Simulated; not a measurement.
Excited configurations of No I: one electron is placed in a higher orbital outside [Rn] 5f14 7s1. The ground configuration is [Rn] 5f14 7s2. Method: non-relativistic Kohn-Sham, PBE, spin-polarised, spherical densities, point nucleus; open shells are filled with parallel spins first (spin-orbit coupling, left out, can overturn this in heavy ions); relativity is left out, which matters for an element this heavy; computed with a radial shooting solver on a logarithmic mesh with Libxc functionals. Excitation = E - E(ground); binding = E(ion) - E, where the ion is the core of charge +1; n* = 1/sqrt(2 binding) in atomic units, and the quantum defect is n - n*.

| outer orbital | excitation (eV) | binding (eV) | n* | quantum defect | eigenvalue (eV) | <r> (bohr) |
|---|---|---|---|---|---|---|
| 6d | 1.081 | 4.381 | 1.762 | 4.238 | -1.497 | 3.627 |
| 7p | 1.644 | 3.817 | 1.888 | 5.112 | -2.092 | 5.639 |
| 7f | 4.745 | 0.717 | 4.356 | 2.644 | -0.401 | 26.73 |

Estimate the row for 6f.

Answer. excitation (eV) 4.469; binding (eV) 0.993; n* 3.702; quantum defect 2.298; eigenvalue (eV) -0.466; <r> (bohr) 15.98. The Delta-SCF ionisation energy is 5.461 eV (NIST Atomic Spectra Database: 6.626 eV, measured). Self-interaction in the functional shifts the binding energies and quantum defects, so they are the method's values and not measured ones. Relativity is left out here, which matters for elements this heavy.

Cost: 6 timed runs behind this took 0.24 to 0.45 s of wall time each (median 0.26 s), on one thread (processor not recorded).
